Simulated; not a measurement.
One change: `[SiH3]B[S][GaH2]` becomes `O=CSB[SiH3]`.

PBE0-D4/def2-TZVP geometries, multiplicity 1. Each molecule was computed in one conformer, which needn't be the lowest. `[SiH3]B[S][GaH2]` holds a close contact that its SMILES doesn't draw: H···Ga 1.98 Å.

Scalar relativity is left out up to krypton.

```
                                          property  `[SiH3]B[S][GaH2]`
size of the dipole moment (ωB97M-V/def2-TZVPP) / D                1.37
             LUMO energy (ωB97M-V/def2-TZVPP) / eV                0.01
               LUMO energy (B3LYP/def2-TZVPP) / eV               -2.08
               HOMO–LUMO gap (PBE/def2-TZVPP) / eV                3.60
               HOMO energy (B3LYP/def2-TZVPP) / eV               -7.32
                LUMO energy (PBE0/def2-TZVPP) / eV               -1.94
```

(1) What does the change do to each property? (Best estimate.)

## Answers

(1) The program gave:
```csv
property,`O=CSB[SiH3]`,shift
size of the dipole moment (ωB97M-V/def2-TZVPP) / D,1.94,0.57
LUMO energy (ωB97M-V/def2-TZVPP) / eV,-0.39,-0.40
LUMO energy (B3LYP/def2-TZVPP) / eV,-2.58,-0.50
HOMO–LUMO gap (PBE/def2-TZVPP) / eV,3.24,-0.36
HOMO energy (B3LYP/def2-TZVPP) / eV,-7.77,-0.45
LUMO energy (PBE0/def2-TZVPP) / eV,-2.43,-0.49
```

Dipoles are sizes alone; their direction can turn.

Positive LUMOs are unbound, so they and the gaps depend on the basis.

B3LYP here is the variant with VWN-RPA as its local correlation; programs differ in this.

Wall-clock times of runs on species here (10 atoms): PBE0-D4/def2-TZVPP single point (2 runs), 1.6 to 4.2 s each; wB97M-V/def2-TZVPP single point (2 runs), 4.7 to 15 s each; B97M-V/def2-TZVPP single point, 11 s; PBE0-D4/def2-TZVP relaxation (2 runs), 16 to 64 s each; PBE0-D4/def2-TZVP vibrational analysis, 2.4 min. They ran on 4 threads of AMD EPYC 9R45 or Arm Neoverse V1. The hosts were shared, so the times are rough. The program was a development build.
